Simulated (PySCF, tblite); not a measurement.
Compound: C₈H₁₇P.
Geometry (GFN2-xTB, Å), atoms numbered from 1 in this order:
```
atom  x, y, z in Å
C1    -1.8852   -1.2009    0.1049
C2    -1.2209    0.1755    0.1815
C3    -1.8234    1.0769   -0.9018
C4    -1.5013    0.7854    1.5594
C5     0.3047    0.1251   -0.0244
C6     0.8349   -0.4869   -1.3337
P7     2.2711   -1.3182   -0.4544
C8     3.4592    0.1081   -0.4400
C9     1.1317   -0.7566    0.9287
H10   -1.5029   -1.8700    0.8712
H11   -2.9576   -1.0981    0.2567
H12   -1.7292   -1.6647   -0.8656
H13   -2.8985    1.1693   -0.7641
H14   -1.3869    2.0728   -0.8596
H15   -1.6395    0.6650   -1.8913
H16   -1.0842    0.1628    2.3475
H17   -2.5730    0.8740    1.7242
H18   -1.0604    1.7774    1.6375
H19    0.6586    1.1579    0.0523
H20    0.1694   -1.2397   -1.7534
H21    1.1001    0.2207   -2.1185
H22    4.2006   -0.0643    0.3388
H23    3.9725    0.1418   -1.3999
H24    2.9588    1.0570   -0.2616
H25    1.6084   -0.2417    1.7622
H26    0.5720   -1.6061    1.3166
```

Computed, not measured: PBE0/pcSseg-1 in PySCF (dipole) on a GFN2-xTB geometry, gas phase.

Take the most abundant isotopes and a rigid rotor. The values belong to one conformer with, in the numbering `[CH3:1][C:2]([CH3:3])([CH3:4])[CH:5]1[CH2:6][P:7]([CH3:8])[CH2:9]1`, C2–C5–C6–P7 -141°, C5–C6–P7–C8 -84°, C6–P7–C9–C5 -13°, C2–C5–C9–P7 141°.

Problem. What are A, B and C (MHz)?

Solution. Ia = 193.11, Ib = 639.54, Ic = 648.05 u·Å²; 505379 MHz·u·Å²/I gives A = 2617, B = 790.2, C = 779.8 MHz.

Problem. What kind of rotor is it?

Solution. A near-prolate asymmetric top: κ = (2 × 790.2 − 2617 − 779.8)/(2617 − 779.8) = -0.99.

Problem. Is it planar, by Δ = Ic − Ia − Ib?

Solution. Not planar: Δ = Ic − Ia − Ib = -184.60 u·Å². For a rigid frame Δ = −2 Σ m c², so Σ m c² = 92.30 u·Å² lies off the ab plane: 28.53 from hydrogen and 63.77 from heavier atoms. The atom farthest from that plane is 1.91 Å away.

Problem. Give the other two planar moments, Paa and Pbb, and the rms extents of the mass along the axes.

Solution. Paa = Σ m a² = (Ib + Ic − Ia)/2 = 547.24 and Pbb = Σ m b² = (Ia + Ic − Ib)/2 = 100.81 u·Å². With the mass M = 144.11 u, the rms extents √(P/M) along a, b and c are 1.95, 0.84, 0.80 Å.

Problem. Where do the levels up to J = 2 lie, in K?

Solution. Above 0(0,0), as E/k:
J = 1: 1(0,1) 0.075, 1(1,1) 0.163, 1(1,0) 0.164
J = 2: 2(0,2) 0.226, 2(1,2) 0.313, 2(1,1) 0.315, 2(2,1) 0.578, 2(2,0) 0.578
Those of J = 1 are B + C, A + C and A + B.

Problem. Predict some low-J microwave lines.

Solution. The dipole components are |μa| = 0.85 D, |μb| = 0.00 D, |μc| = 1.14 D; the mirror of this Cs structure is the ac plane, so μb vanishes by symmetry and there are no b-type lines. The squared components, which scale the intensities, stand as 0.55 : 1.00 (a : c). Some lines, for components of 0.1 D or more:

```json
{"type": "a", "branch": "R", "J(Ka,Kc)": "1(0,1) ← 0(0,0)", "MHz": "1570", "lower level (cm⁻¹)": "0.000"}
{"type": "c", "branch": "Q", "J(Ka,Kc)": "3(1,3) ← 3(0,3)", "MHz": "1801", "lower level (cm⁻¹)": "0.314"}
{"type": "c", "branch": "Q", "J(Ka,Kc)": "2(1,2) ← 2(0,2)", "MHz": "1817", "lower level (cm⁻¹)": "0.157"}
{"type": "c", "branch": "Q", "J(Ka,Kc)": "1(1,1) ← 1(0,1)", "MHz": "1827", "lower level (cm⁻¹)": "0.052"}
{"type": "a", "branch": "R", "J(Ka,Kc)": "2(1,2) ← 1(1,1)", "MHz": "3130", "lower level (cm⁻¹)": "0.113"}
{"type": "a", "branch": "R", "J(Ka,Kc)": "2(0,2) ← 1(0,1)", "MHz": "3140", "lower level (cm⁻¹)": "0.052"}
{"type": "c", "branch": "R", "J(Ka,Kc)": "1(1,0) ← 0(0,0)", "MHz": "3407", "lower level (cm⁻¹)": "0.000"}
{"type": "a", "branch": "R", "J(Ka,Kc)": "3(1,3) ← 2(1,2)", "MHz": "4695", "lower level (cm⁻¹)": "0.218"}
{"type": "a", "branch": "R", "J(Ka,Kc)": "3(0,3) ← 2(0,2)", "MHz": "4710", "lower level (cm⁻¹)": "0.157"}
{"type": "a", "branch": "R", "J(Ka,Kc)": "3(2,2) ← 2(2,1)", "MHz": "4710", "lower level (cm⁻¹)": "0.402"}
{"type": "c", "branch": "R", "J(Ka,Kc)": "2(1,1) ← 1(0,1)", "MHz": "4988", "lower level (cm⁻¹)": "0.052"}
{"type": "c", "branch": "Q", "J(Ka,Kc)": "3(2,2) ← 3(1,2)", "MHz": "5465", "lower level (cm⁻¹)": "0.376"}
{"type": "c", "branch": "Q", "J(Ka,Kc)": "2(2,1) ← 2(1,1)", "MHz": "5481", "lower level (cm⁻¹)": "0.219"}
{"type": "c", "branch": "R", "J(Ka,Kc)": "3(1,2) ← 2(0,2)", "MHz": "6573", "lower level (cm⁻¹)": "0.157"}
{"type": "c", "branch": "R", "J(Ka,Kc)": "3(2,1) ← 2(1,1)", "MHz": "10191", "lower level (cm⁻¹)": "0.219"}
{"type": "c", "branch": "R", "J(Ka,Kc)": "3(2,2) ← 2(1,2)", "MHz": "10222", "lower level (cm⁻¹)": "0.218"}
{"type": "c", "branch": "R", "J(Ka,Kc)": "3(3,0) ← 2(2,0)", "MHz": "13870", "lower level (cm⁻¹)": "0.402"}
{"type": "c", "branch": "R", "J(Ka,Kc)": "3(3,1) ← 2(2,1)", "MHz": "13870", "lower level (cm⁻¹)": "0.402"}
```

Problem. Estimate the classical rotational partition function at 25 K, 50 K and 200 K.

Solution. Point group Cs, symmetry number σ = 1; q = (√π/σ)·√((kT/h)³/(ABC)), k/h = 20836.6 MHz/K: 16600 at 25 K, 46900 at 50 K, 375000 at 200 K.

Its GFN2-xTB frequencies are all real (lowest 37 cm⁻¹). Zero-point vibration and centrifugal distortion are left out. A rigid rotor knows nothing of internal rotation, which can split or shift real lines.

Run time: one of the runs behind this, the PBE0/pcSseg-1 NMR shielding run (26 atoms in its input), took 2.7 min (wall time) on one thread (processor not recorded).
